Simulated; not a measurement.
The numbers below are computed, except where a source is named.
Neutral ytterbium, configuration [Xe] 4f14 6s1 6p1 (not the ground configuration).

Code: a radial shooting solver on a logarithmic mesh with Libxc functionals. Model: Dirac Kohn-Sham, BLYP, spin-unpolarised, spherical densities, finite nucleus; open shells are shared between the two j in proportion to 2j + 1; Fermi nuclear charge, rms radius 5.3108 fm.

Energy parts (eV):
total: -383002.16
kinetic: 425385.06
electron-nucleus: -950887.60
Hartree: 150540.31
exchange-correlation: -8039.93

Orbitals (lengths in bohr, moments of r in powers of bohr; r(90%) holds 90 % of the orbital's charge):
| orbital | occ. | eigenvalue (eV) | <1/r> | <r^4> | r(90%) | <r^2> |
|---|---|---|---|---|---|---|
| 1s1/2 | 2 | -61158.17 | 80.62 | 7.559e-07 | 0.0357 | 0.0005300 |
| 2s1/2 | 2 | -10357.21 | 19.47 | 0.0001156 | 0.129 | 0.008152 |
| 2p1/2 | 2 | -9880.871 | 19.44 | 0.00007036 | 0.114 | 0.005859 |
| 2p3/2 | 4 | -8833.516 | 16.69 | 0.00009806 | 0.124 | 0.007071 |
| 3s1/2 | 2 | -2335.280 | 7.134 | 0.004345 | 0.318 | 0.05360 |
| 3p1/2 | 2 | -2124.700 | 7.051 | 0.003875 | 0.310 | 0.04945 |
| 3p3/2 | 4 | -1902.418 | 6.345 | 0.004960 | 0.329 | 0.05620 |
| 3d3/2 | 4 | -1543.343 | 6.234 | 0.003443 | 0.301 | 0.04401 |
| 3d5/2 | 6 | -1494.770 | 6.063 | 0.003714 | 0.307 | 0.04587 |
| 4s1/2 | 2 | -460.3230 | 2.986 | 0.1055 | 0.702 | 0.2690 |
| 4p1/2 | 2 | -375.0733 | 2.876 | 0.1175 | 0.722 | 0.2799 |
| 4p3/2 | 4 | -324.7147 | 2.630 | 0.1514 | 0.769 | 0.3175 |
| 4d3/2 | 4 | -184.3911 | 2.407 | 0.2078 | 0.833 | 0.3561 |
| 4d5/2 | 6 | -175.2247 | 2.346 | 0.2258 | 0.850 | 0.3710 |
| 4f5/2 | 6 | -5.1238 | 1.749 | 2.807 | 1.36 | 0.8413 |
| 4f7/2 | 8 | -3.8068 | 1.713 | 3.677 | 1.41 | 0.9135 |
| 5s1/2 | 2 | -56.2189 | 1.105 | 4.110 | 1.75 | 1.650 |
| 5p1/2 | 2 | -33.2074 | 0.9655 | 7.324 | 2.02 | 2.139 |
| 5p3/2 | 4 | -27.1084 | 0.8767 | 10.40 | 2.21 | 2.536 |
| 5d3/2 | 0 | -1.8088 | 0.4349 | 425.6 | 5.46 | 13.04 |
| 5d5/2 | 0 | -1.5779 | 0.4108 | 548.8 | 5.82 | 14.75 |
| 6s1/2 | 1 | -4.7642 | 0.3351 | 423.0 | 5.61 | 16.18 |
| 6p1/2 | 0.333333 | -1.8462 | 0.2405 | 1735 | 7.97 | 31.67 |
| 6p3/2 | 0.666667 | -1.5435 | 0.2200 | 2449 | 8.69 | 37.67 |

The highest occupied level is 6p3/2 at -1.543 eV. The configuration is held as typed, so some empty levels lie below it. Summed over all electrons, <r^2> = 88.88 bohr^2, which gives a Langevin (diamagnetic) susceptibility term of -70.4 x 10^-6 cm^3/mol. The electron density at the nucleus is 1.027e+06 e/bohr^3. The density falls to 0.001 e/bohr^3 at r = 5.16 bohr.

Timing: the run behind this needed 0.19 s of wall time on one thread (processor not recorded).
